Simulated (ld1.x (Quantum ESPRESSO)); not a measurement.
Logarithmic derivatives: polonium, RRKJ

Po (Z = 84), norm-conserving RRKJ (Kleinman–Bylander form), made with ld1.x (Quantum ESPRESSO) 7.5 (PBE, scalar-relativistic). Core [Xe] 4f14, reference 5d10 6s2 6p2 (charge +2). Waves: 6p (bound): rc 1.80 bohr; 5d (bound): rc 1.55 bohr; 6s (bound): rc 1.60 bohr. Local part: the s channel. Core correction: a·sin(br)/r model core inside 1.10 bohr. rho0 = 0.005.

The phase is arctan(r·u′/u) with u = r·R(r), unwrapped; energies in Ry, scanned from -6 to 5 Ry. A pole is an energy at which the radial function vanishes at the test radius. The pseudo phase is shifted by a multiple of π to meet the all-electron one at the reference energy, and phase errors are pseudo minus all-electron; the curves can meet again beyond the range given. Levels narrower than the energy grid can be missing from the lists of poles.

Question: For each channel, where are the poles, and over which energies does the pseudopotential scatter like the atom?

Answer:

```csv
channel,radius (bohr),reference energy (Ry),"poles, all-electron","poles, pseudo",unbroken range about the reference energy with phases within 0.05 rad,phase error 1 Ry above the reference energy (rad)
s,1.94,-2.50,1.82,1.12,below 1.6,-0.008
p,1.94,-1.55,4.98,3.60,below 1.6,-0.032
d,1.94,-3.78,-3.16,-3.15,below -0.1,+0.007
```

Phases in the d channel:

```json
{"E (Ry)": "-6.00", "all-electron": "1.254", "pseudo": "1.260"}
{"E (Ry)": "-5.74", "all-electron": "1.230", "pseudo": "1.236"}
{"E (Ry)": "-5.48", "all-electron": "1.197", "pseudo": "1.204"}
{"E (Ry)": "-5.22", "all-electron": "1.149", "pseudo": "1.158"}
{"E (Ry)": "-4.96", "all-electron": "1.076", "pseudo": "1.086"}
{"E (Ry)": "-4.70", "all-electron": "0.943", "pseudo": "0.957"}
{"E (Ry)": "-4.44", "all-electron": "0.647", "pseudo": "0.667"}
{"E (Ry)": "-4.18", "all-electron": "-0.134", "pseudo": "-0.115"}
{"E (Ry)": "-3.92", "all-electron": "-1.001", "pseudo": "-1.000"}
{"E (Ry)": "-3.66", "all-electron": "-1.345", "pseudo": "-1.345"}
{"E (Ry)": "-3.40", "all-electron": "-1.494", "pseudo": "-1.492"}
{"E (Ry)": "-3.14", "all-electron": "-1.576", "pseudo": "-1.572"}
{"E (Ry)": "-2.88", "all-electron": "-1.630", "pseudo": "-1.624"}
{"E (Ry)": "-2.62", "all-electron": "-1.669", "pseudo": "-1.661"}
{"E (Ry)": "-2.36", "all-electron": "-1.700", "pseudo": "-1.690"}
{"E (Ry)": "-2.10", "all-electron": "-1.726", "pseudo": "-1.714"}
{"E (Ry)": "-1.84", "all-electron": "-1.750", "pseudo": "-1.735"}
{"E (Ry)": "-1.58", "all-electron": "-1.772", "pseudo": "-1.755"}
{"E (Ry)": "-1.32", "all-electron": "-1.794", "pseudo": "-1.773"}
{"E (Ry)": "-1.06", "all-electron": "-1.815", "pseudo": "-1.791"}
{"E (Ry)": "-0.80", "all-electron": "-1.838", "pseudo": "-1.809"}
{"E (Ry)": "-0.54", "all-electron": "-1.863", "pseudo": "-1.828"}
{"E (Ry)": "-0.28", "all-electron": "-1.889", "pseudo": "-1.847"}
{"E (Ry)": "-0.02", "all-electron": "-1.919", "pseudo": "-1.868"}
{"E (Ry)": "0.24", "all-electron": "-1.953", "pseudo": "-1.890"}
{"E (Ry)": "0.50", "all-electron": "-1.993", "pseudo": "-1.915"}
{"E (Ry)": "0.76", "all-electron": "-2.040", "pseudo": "-1.943"}
{"E (Ry)": "1.02", "all-electron": "-2.098", "pseudo": "-1.974"}
{"E (Ry)": "1.28", "all-electron": "-2.171", "pseudo": "-2.010"}
{"E (Ry)": "1.54", "all-electron": "-2.264", "pseudo": "-2.052"}
{"E (Ry)": "1.80", "all-electron": "-2.387", "pseudo": "-2.103"}
{"E (Ry)": "2.06", "all-electron": "-2.550", "pseudo": "-2.163"}
{"E (Ry)": "2.32", "all-electron": "-2.765", "pseudo": "-2.238"}
{"E (Ry)": "2.58", "all-electron": "-3.033", "pseudo": "-2.331"}
{"E (Ry)": "2.84", "all-electron": "-3.328", "pseudo": "-2.448"}
{"E (Ry)": "3.10", "all-electron": "-3.605", "pseudo": "-2.597"}
{"E (Ry)": "3.36", "all-electron": "-3.832", "pseudo": "-2.781"}
{"E (Ry)": "3.62", "all-electron": "-4.005", "pseudo": "-3.000"}
{"E (Ry)": "3.88", "all-electron": "-4.135", "pseudo": "-3.240"}
{"E (Ry)": "4.14", "all-electron": "-4.233", "pseudo": "-3.475"}
{"E (Ry)": "4.40", "all-electron": "-4.309", "pseudo": "-3.684"}
{"E (Ry)": "4.66", "all-electron": "-4.368", "pseudo": "-3.856"}
{"E (Ry)": "4.92", "all-electron": "-4.417", "pseudo": "-3.993"}
```

The run behind this took 3.3 s (wall time) on one thread (processor not recorded).
